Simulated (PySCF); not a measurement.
Harmonic spectrum computed at PBE0 in the RSC97/def2-TZVP basis family (core potentials from Rb on, PySCF, no spin–orbit coupling):

```tsv
ω (cm⁻¹)	IR (km/mol, summed over degenerate members)	degeneracy
287	76.0	1
586	147	2
1485	1478	2
1537	52.6	1
```

Task: Which molecule gave it? In each, all ligands are bound to the one heavy central atom.
A. ThH₃ (doublet)
B. AcH₃ (singlet)
C. LuH₃ (singlet)
D. TaH₃ (triplet)
E. LaH₃ (singlet)

Result: A. It has C3v symmetry with Th–H 2.053 Å (×3).

Timing: 5 timed runs behind this (inputs of 4 atoms) took 11 to 33 s of wall time each (median 16 s), on 2 to 8 threads of Arm Neoverse V1 (where recorded). Some hosts were shared, so the times are rough.
